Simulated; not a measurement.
Cu(CO)Cl (CuCClO). The state is a singlet with charge 0. Geometry r2SCAN-D4/def2-TZVP.

Cartesian coordinates in Å:
```
Cu -0.432 -0.232 0.433
C 0.738 0.397 -0.740
O 1.487 0.798 -1.491
Cl -1.793 -0.963 1.798
```

(1) Estimate the orbital energies around the gap (eV) with PBE-D4/def2-TZVP, r2SCAN-D4/def2-TZVP, r2SCAN-D4/def2-TZVPD, B97M-V/def2-TZVP, PBE0-D4/def2-TZVP.

Results:

(1) 
```json
{"orbital": "HOMO−5", "PBE-D4/def2-TZVP": "-8.70", "r2SCAN-D4/def2-TZVP": "-8.92", "r2SCAN-D4/def2-TZVPD": "-8.96", "B97M-V/def2-TZVP": "-8.89", "PBE0-D4/def2-TZVP": "-10.21"}
{"orbital": "HOMO−4", "PBE-D4/def2-TZVP": "-7.82", "r2SCAN-D4/def2-TZVP": "-8.06", "r2SCAN-D4/def2-TZVPD": "-8.09", "B97M-V/def2-TZVP": "-8.08", "PBE0-D4/def2-TZVP": "-9.96"}
{"orbital": "HOMO−3", "PBE-D4/def2-TZVP": "-7.82", "r2SCAN-D4/def2-TZVP": "-8.06", "r2SCAN-D4/def2-TZVPD": "-8.09", "B97M-V/def2-TZVP": "-8.08", "PBE0-D4/def2-TZVP": "-9.96"}
{"orbital": "HOMO−2", "PBE-D4/def2-TZVP": "-7.23", "r2SCAN-D4/def2-TZVP": "-7.40", "r2SCAN-D4/def2-TZVPD": "-7.45", "B97M-V/def2-TZVP": "-7.39", "PBE0-D4/def2-TZVP": "-8.55"}
{"orbital": "HOMO−1", "PBE-D4/def2-TZVP": "-6.74", "r2SCAN-D4/def2-TZVP": "-7.00", "r2SCAN-D4/def2-TZVPD": "-7.08", "B97M-V/def2-TZVP": "-6.98", "PBE0-D4/def2-TZVP": "-7.88"}
{"orbital": "HOMO", "PBE-D4/def2-TZVP": "-6.74", "r2SCAN-D4/def2-TZVP": "-7.00", "r2SCAN-D4/def2-TZVPD": "-7.08", "B97M-V/def2-TZVP": "-6.98", "PBE0-D4/def2-TZVP": "-7.88"}
{"orbital": "LUMO", "PBE-D4/def2-TZVP": "-3.47", "r2SCAN-D4/def2-TZVP": "-3.35", "r2SCAN-D4/def2-TZVPD": "-3.41", "B97M-V/def2-TZVP": "-3.27", "PBE0-D4/def2-TZVP": "-2.58"}
{"orbital": "LUMO+1", "PBE-D4/def2-TZVP": "-3.47", "r2SCAN-D4/def2-TZVP": "-3.35", "r2SCAN-D4/def2-TZVPD": "-3.41", "B97M-V/def2-TZVP": "-3.27", "PBE0-D4/def2-TZVP": "-2.58"}
{"orbital": "LUMO+2", "PBE-D4/def2-TZVP": "-0.52", "r2SCAN-D4/def2-TZVP": "-0.11", "r2SCAN-D4/def2-TZVPD": "-0.29", "B97M-V/def2-TZVP": "-0.39", "PBE0-D4/def2-TZVP": "0.30"}
{"orbital": "LUMO+3", "PBE-D4/def2-TZVP": "1.15", "r2SCAN-D4/def2-TZVP": "1.91", "r2SCAN-D4/def2-TZVPD": "0.60", "B97M-V/def2-TZVP": "1.47", "PBE0-D4/def2-TZVP": "1.96"}
{"orbital": "LUMO+4", "PBE-D4/def2-TZVP": "1.75", "r2SCAN-D4/def2-TZVP": "2.20", "r2SCAN-D4/def2-TZVPD": "0.61", "B97M-V/def2-TZVP": "2.15", "PBE0-D4/def2-TZVP": "2.91"}
{"orbital": "LUMO+5", "PBE-D4/def2-TZVP": "1.75", "r2SCAN-D4/def2-TZVP": "2.20", "r2SCAN-D4/def2-TZVPD": "0.61", "B97M-V/def2-TZVP": "2.15", "PBE0-D4/def2-TZVP": "2.91"}
```

Wall time of the runs with 4 atoms in the input: PBE-D4/def2-TZVP single point, 0.9 s; PBE0-D4/def2-TZVP single point, 2 s; r2SCAN-D4/def2-TZVP single point, 2.5 s; r2SCAN-D4/def2-TZVPD single point, 3.1 s; B97M-V/def2-TZVP single point, 3.4 s. They ran on 4 threads of Arm Neoverse V2. Launch command: `dft run in.yaml --threads 4 --pin off --events-out ev --progress --plain --max-ram 3916MiB`. This isn't a like-for-like benchmark. The hosts were shared, so the times are rough. The program was a development build.
